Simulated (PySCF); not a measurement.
PySCF input file for In(H)(F)2(SH2) (F2H3InS), SMILES S.[InH]([F])[F] (of its parts, which are bonded in the computed structure), neutral, multiplicity 1, TDDFT-PBE0/def2-SVPD. Coordinates come from a PBE0-D3(BJ)/def2-SVP optimisation. The def2 effective core potentials stand for the cores of In; spin–orbit coupling is left out.

```python
import numpy as np
from pyscf import gto, scf, dft, tdscf

mol = gto.M(
    atom='''
    In    0.61683476   -0.26247734   -0.00000000
    H     1.46013538   -1.73244284    0.00000001
    F     0.34057704    0.92327244    1.56197127
    F     0.34057704    0.92327244   -1.56197127
    S    -2.14016679   -0.20941054    0.00000000
    H    -1.78637839    0.66274861    0.98214076
    H    -1.78637840    0.66274861   -0.98214076
    ''',
    basis='def2-SVPD',
    ecp={'In': 'def2-svp'},
    charge=0,
    spin=0,
    symmetry=True,
    max_memory=1600,
    verbose=4,
)
mf = dft.RKS(mol, xc='pbe0').density_fit(auxbasis='def2-universal-jkfit')
mf.grids.level = 3
mf.conv_tol = 1e-9
mf.max_cycle = 100
mf.kernel()
mf.grids = dft.Grids(mol).set(level=1).build(with_non0tab=True)  # coarser grid for the response kernel
td = tdscf.TDDFT(mf)
td.singlet = True
td.nstates = 10
td.conv_tol = 1e-4
td.kernel(x0=td.get_init_guess(mf, 15))
td.analyze()
tt = tdscf.TDA(mf)
tt.singlet = False
tt.nstates = 4
tt.conv_tol = 1e-4
tt.kernel(x0=tt.get_init_guess(mf, 9))
tt.analyze(verbose=3)
```

Program output:

```
PySCF version 2.14.0

[INPUT] verbose = 4
[INPUT] num. atoms = 7
[INPUT] num. electrons = 58
[INPUT] charge = 0
[INPUT] spin (= nelec alpha-beta = 2S) = 0
[INPUT] symmetry True subgroup None
[INPUT] Mole.unit = angstrom
[INPUT] Symbol           X                Y                Z      unit          X                Y                Z       unit  Magmom
[INPUT]  1 In     0.616834760000  -0.262477340000   0.000000000000 AA    1.165648760512  -0.496010286504   0.000000000000 Bohr   0.0
[INPUT]  2 H      1.460135380000  -1.732442840000   0.000000010000 AA    2.759255972988  -3.273842494064   0.000000018897 Bohr   0.0
[INPUT]  3 F      0.340577040000   0.923272440000   1.561971270000 AA    0.643597329915   1.744732049959   2.951697914739 Bohr   0.0
[INPUT]  4 F      0.340577040000   0.923272440000  -1.561971270000 AA    0.643597329915   1.744732049959  -2.951697914739 Bohr   0.0
[INPUT]  5 S     -2.140166790000  -0.209410540000   0.000000000000 AA   -4.044329093990  -0.395728568197   0.000000000000 Bohr   0.0
[INPUT]  6 H     -1.786378390000   0.662748610000   0.982140760000 AA   -3.375765911941   1.252413362336   1.855977052172 Bohr   0.0
[INPUT]  7 H     -1.786378400000   0.662748610000  -0.982140760000 AA   -3.375765930839   1.252413362336  -1.855977052172 Bohr   0.0

nuclear repulsion = 267.517641148607
point group symmetry = Cs
symmetry origin: [-1.97762022e-09 -4.13106242e-17  2.19735589e-10]
symmetry axis x: [ 1.00000000e+00 -6.19505695e-10  4.30841565e-10]
symmetry axis y: [-6.19505695e-10 -1.00000000e+00 -7.68483293e-10]
symmetry axis z: [-4.30841565e-10 -7.68483349e-10  1.00000000e+00]
num. orbitals of irrep A' = 78
num. orbitals of irrep A" = 51
number of shells = 53
number of NR pGTOs = 208
number of NR cGTOs = 129
basis = def2-SVPD
ecp = {'In': 'def2-svp'}


[settings echo left out]
init E= -767.642087921516
HOMO (A') = -0.650348465858161  LUMO (A') = -0.562385523910464  gap/eV = 2.39359
cycle= 1 E= -788.104512728322  delta_E= -20.5  |g|= 2.13  |ddm|= 13.4
HOMO (A") = -0.0584461398548974  LUMO (A') = -0.0407810929319475  gap/eV = 0.48069
cycle= 2 E= -780.103139018166  delta_E=    8  |g|= 5.61  |ddm|= 9.19
HOMO (A') = -0.292764800398054  LUMO (A') = -0.0749017838017362  gap/eV = 5.92835
cycle= 3 E= -789.226209415119  delta_E= -9.12  |g|= 0.507  |ddm|= 5.79
HOMO (A") = -0.308658979400562  LUMO (A') = -0.0520464287765986  gap/eV = 6.98278
cycle= 4 E= -789.214416838694  delta_E= 0.0118  |g|= 0.628  |ddm|= 0.981
HOMO (A') = -0.335311753614908  LUMO (A') = -0.0414765912518815  gap/eV = 7.99566
cycle= 5 E= -789.281460188213  delta_E= -0.067  |g|= 0.0385  |ddm|= 0.486
HOMO (A') = -0.329772226367228  LUMO (A') = -0.0446446369994831  gap/eV = 7.75872
cycle= 6 E= -789.281974080432  delta_E= -0.000514  |g|= 0.0141  |ddm|= 0.0806
HOMO (A') = -0.332258354344247  LUMO (A') = -0.045738551062082  gap/eV = 7.79660
cycle= 7 E= -789.282019853094  delta_E= -4.58e-05  |g|= 0.00379  |ddm|= 0.0242
HOMO (A') = -0.331772664473314  LUMO (A') = -0.0456929442563742  gap/eV = 7.78463
cycle= 8 E= -789.282024000699  delta_E= -4.15e-06  |g|= 0.000964  |ddm|= 0.00711
HOMO (A') = -0.331823188992057  LUMO (A') = -0.0456653355651014  gap/eV = 7.78675
cycle= 9 E= -789.282024271801  delta_E= -2.71e-07  |g|= 0.000203  |ddm|= 0.00152
HOMO (A') = -0.331831051771768  LUMO (A') = -0.0456707168301581  gap/eV = 7.78682
cycle= 10 E= -789.282024285006  delta_E= -1.32e-08  |g|= 3.49e-05  |ddm|= 0.00028
HOMO (A') = -0.331830441969472  LUMO (A') = -0.0456677106827659  gap/eV = 7.78688
cycle= 11 E= -789.282024285361  delta_E= -3.56e-10  |g|= 3.42e-06  |ddm|= 5.28e-05
HOMO (A') = -0.331830594321133  LUMO (A') = -0.0456679499517727  gap/eV = 7.78688
Extra cycle  E= -789.282024285368  delta_E= -6.37e-12  |g|= 2.94e-06  |ddm|= 9.04e-06
converged SCF energy = -789.282024285368
tot grids = 32424


******** <class 'pyscf.tdscf.rks.TDDFT'> for <class 'pyscf.df.df_jk.DFSymAdaptedRKS'> ********
nstates = 10 singlet
deg_eia_thresh = 1.000e-03
wfnsym = None
conv_tol = 0.0001
eigh lindep = 1e-12
eigh level_shift = 0
eigh max_cycle = 100


Excitation energies (eV)
[6.76109121 7.03157447 7.24165978 7.27955084 7.30971342 7.32591543
 7.65113209 7.69712897 7.93839809 7.94069437]

** Singlet excitation energies and oscillator strengths **
Excited State   1:   A'      6.76109 eV    183.38 nm  f=0.1288
      25 -> 30        0.12757
      29 -> 30       -0.65048
      29 -> 31       -0.20360
Excited State   2:   A"      7.03157 eV    176.32 nm  f=0.0001
      29 -> 32       -0.66151
      29 -> 34        0.19277
Excited State   3:   A'      7.24166 eV    171.21 nm  f=0.2739
      28 -> 30        0.16139
      28 -> 31        0.15066
      29 -> 30       -0.16770
      29 -> 31        0.61929
      29 -> 33       -0.11936
Excited State   4:   A"      7.27955 eV    170.32 nm  f=0.0169
      23 -> 30       -0.12648
      27 -> 30        0.66752
Excited State   5:   A'      7.30971 eV    169.62 nm  f=0.1415
      24 -> 30        0.28791
      25 -> 30        0.13334
      28 -> 30       -0.57439
      29 -> 30       -0.10324
      29 -> 31        0.17199
Excited State   6:   A"      7.32592 eV    169.24 nm  f=0.0011
      26 -> 30       -0.67827
      29 -> 34        0.13168
Excited State   7:   A'      7.65113 eV    162.05 nm  f=0.0047
      25 -> 30        0.10890
      28 -> 31        0.37124
      29 -> 33        0.57541
Excited State   8:   A'      7.69713 eV    161.08 nm  f=0.0025
      24 -> 30       -0.14510
      25 -> 30        0.19202
      28 -> 31       -0.55193
      29 -> 31        0.16033
      29 -> 33        0.29762
Excited State   9:   A"      7.93840 eV    156.18 nm  f=0.0000
      27 -> 31        0.68721
Excited State  10:   A'      7.94069 eV    156.14 nm  f=0.0199
      24 -> 30        0.25426
      25 -> 30       -0.56806
      26 -> 34       -0.12240
      28 -> 31       -0.14657
      29 -> 30       -0.12038
      29 -> 33        0.20847

** Transition electric dipole moments (AU) **
state          X           Y           Z        Dip. S.      Osc.
  1        -0.8637      0.1784      0.0000      0.7779      0.1288
  2        -0.0000      0.0000      0.0190      0.0004      0.0001
  3        -1.2426      0.0009     -0.0000      1.5440      0.2739
  4         0.0000      0.0000     -0.3074      0.0945      0.0169
  5        -0.5435      0.7032      0.0000      0.7899      0.1415
  6        -0.0000      0.0000      0.0768      0.0059      0.0011
  7        -0.0664     -0.1433     -0.0000      0.0249      0.0047
  8        -0.0246      0.1116      0.0000      0.0131      0.0025
  9         0.0000     -0.0000     -0.0154      0.0002      0.0000
 10        -0.0809      0.3096      0.0000      0.1024      0.0199

WARN: ECP detected. Skipping calculation of transition velocity and magnetic dipole moments, which have not yet been implemented.



******** <class 'pyscf.tdscf.rks.TDA'> for <class 'pyscf.df.df_jk.DFSymAdaptedRKS'> ********
nstates = 4 triplet
deg_eia_thresh = 1.000e-03
wfnsym = None
conv_tol = 0.0001
eigh lindep = 1e-12
eigh level_shift = 0
eigh max_cycle = 100


Excitation energies (eV)
[5.84863701 6.23382509 6.586474   6.72477011]

** Triplet excitation energies and oscillator strengths **
Excited State   1:   A'      5.84864 eV    211.99 nm  f=0.0000
Excited State   2:   A'      6.23383 eV    198.89 nm  f=0.0000
Excited State   3:   A"      6.58647 eV    188.24 nm  f=0.0000
Excited State   4:   A'      6.72477 eV    184.37 nm  f=0.0000
```

The run converged.

Cost: about 110 core-seconds (a rough figure).
